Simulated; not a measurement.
CH4ClNSi (`C=N[SiH2]Cl`). Charge 0, multiplicity 1.

```tsv
atom	x (Å)	y (Å)	z (Å)
C1	0.543	-0.114	-1.429
N2	0.529	-0.649	-0.291
Si3	-0.294	-0.109	1.122
Cl4	-1.362	1.634	0.823
H5	0.005	0.812	-1.677
H6	1.116	-0.571	-2.243
H7	-1.251	-1.159	1.526
H8	0.714	0.155	2.169
```

Question: What are the harmonic wavenumbers in cm⁻¹ at PBE0-D4/def2-TZVP (finite differences of forces, unscaled)? (Best estimate.)

Answer: The calculation gave: 135, 166, 359, 465, 527, 660, 738, 751, 876, 945, 1134, 1218, 1517, 1774, 2265, 2271, 3001, 3087.

Question: Is this a minimum?

Answer: Yes, all 18 modes are real.

Question: Give the ideal-gas thermochemistry at 298.15 K and 1 bar (rigid rotor, harmonic oscillator; point group Cs, symmetry number 1).

Answer: Zero-point energy 130.9 kJ/mol; H(298) − E = 147.6 kJ/mol; entropy 312.8 J/(mol·K), of which translation 165.5, rotation 109.3, vibration 38.0; G(298) − E = 54.3 kJ/mol.

Question: And at 400, 500, 600, 800 and 1000 K?

Answer: 
| T (K) | H − E (kJ/mol) | S (J/mol/K) | G − E (kJ/mol) |
| --- | --- | --- | --- |
| 400 | 156.8 | 339.3 | 21.1 |
| 500 | 167.2 | 362.6 | -14.1 |
| 600 | 178.8 | 383.6 | -51.4 |
| 800 | 204.4 | 420.4 | -131.9 |
| 1000 | 232.7 | 451.9 | -219.2 |

Wall times of runs on this molecule (8 atoms): PBE0-D4/def2-TZVP relaxation, 37 s; PBE0-D4/def2-TZVP vibrational analysis, 2 min. They ran on 2 threads of Arm Neoverse V1. The hosts were shared, and the program was a development build.
